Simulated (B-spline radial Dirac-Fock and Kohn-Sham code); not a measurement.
## Lr¹⁷⁺: L2-M23M23 lines in intermediate coupling

System: the Lr¹⁷⁺ ion, configuration [Xe] 4f14 5d10 5f6 6s2.

Level of theory: Dirac-Fock ΔSCF + Breit + QED; a radial atomic solver. The two-hole levels come from diagonalising the Coulomb interaction among the jj configurations; intensities are independent-particle Coulomb rates. Kinetic energies are from the vacuum level. Correlation and solid-state effects are left out. Open outer shells are spectators and are not coupled to the holes.

```
kinetic energy (eV)  J  leading jj holes (weight)  leading LS term (weight)  intensity (%)
            13614.0  0                M2M2 (1.00)                ³P0 (0.66)           31.4
            15245.0  2                M2M3 (1.00)                ¹D2 (0.67)           46.3
            15258.8  1                M2M3 (1.00)                ³P1 (1.00)           21.5
            16844.7  0                M3M3 (1.00)                ¹S0 (0.66)            0.5
            16873.0  2                M3M3 (1.00)                ³P2 (0.67)            0.4
```

The strongest line, by its leading LS label ¹D2, lies at 15245.0 eV. The mean weight of the leading component is 1.00 in jj and 0.73 in LS coupling, so jj labels describe these levels better.

Values without a named source are computed, but for edge energies of neutral atoms, which are taken from tables.
